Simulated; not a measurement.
Reaction (cleavage of the Si–Sn bond): `O=C[SiH](O)[SnH3]` + H₂S → `O=C[SiH](O)S` + `[SnH4]`

Program: an electronic-structure code. Geometries: PBE0-D4/def2-TZVP. ΔE: electronic, gas phase. CCSD(T)/CBS is the MP2 limit (def2-TZVPP, def2-QZVPP) plus CCSD(T) − MP2 in def2-TZVPP, frozen cores. This one scheme is used for every species. DFT in def2-TZVPP. B3LYP here is the variant with VWN-RPA as its local correlation; programs differ in this. def2 core potentials past Kr. For Sn outer-core shells are correlated without core-valence functions, which leaves a few kJ/mol of doubt a bond. One conformer a species, not always the lowest.

| level | ΔE (kcal/mol) | difference from CCSD(T)/CBS |
| --- | --- | --- |
| B3LYP-D4 | -13.5 | 0.0 |
| ωB97X-V | -15.1 | -1.6 |
| ωB97M-V | -15.6 | -2.1 |
| B2PLYP | -14.5 | -1.0 |
| PBE | -12.5 | 1.0 |
| r2SCAN | -14.5 | -1.0 |
| PBE0 | -13.6 | -0.1 |
| MP2/def2-TZVPP | -15.4 | -1.9 |
| CCSD/def2-TZVPP | -14.6 | -1.1 |
| CCSD(T)/def2-TZVPP | -14.7 | -1.2 |
| HF/def2-QZVPP | -16.1 | -2.6 |
| MP2/def2-QZVPP | -14.6 | -1.1 |
| SCS-MP2/def2-QZVPP | -14.6 | -1.1 |
| HF/CBS(def2) | -16.1 | -2.6 |
| MP2/CBS(def2) | -14.2 | -0.7 |
| CCSD/CBS(def2) | -13.4 | 0.1 |
| CCSD(T)/CBS | -13.5 | 0 |

Largest T1 diagnostic among the species: 0.015.

From PBE to PBE0 (25 % exact exchange), in def2-TZVPP and without D4, ΔE moves by −1.2 kcal/mol. In def2-TZVPP, CCSD(T) changes the Hartree–Fock value by +1.6 kcal/mol (the triples alone add −0.1 kcal/mol) and MP2 changes it by +0.9 kcal/mol.

CCSD(T)/CBS has its own doubt, a few kJ/mol and more with outer-core shells, so smaller differences from it don't rank the levels.

Wall times of runs on species here (3 to 11 atoms): PBE0-D4/def2-TZVPP single point (4 runs), 0.25 to 4 s each on 2 to 4 threads; wB97X-V/def2-TZVPP single point (4 runs), 0.45 to 11 s each on 2 to 4 threads; PBE0-D4/def2-TZVP vibrational analysis (2 runs), 2.9 to 22 s each on 2 threads; CCSD(T)/def2-TZVPP single point (4 runs), 0.3 s to 6.2 min each on 2 to 4 threads. They ran on various AMD EPYC, Arm Neoverse and Intel Xeon processors (where recorded). Some hosts were shared with other jobs. The program was a development build.
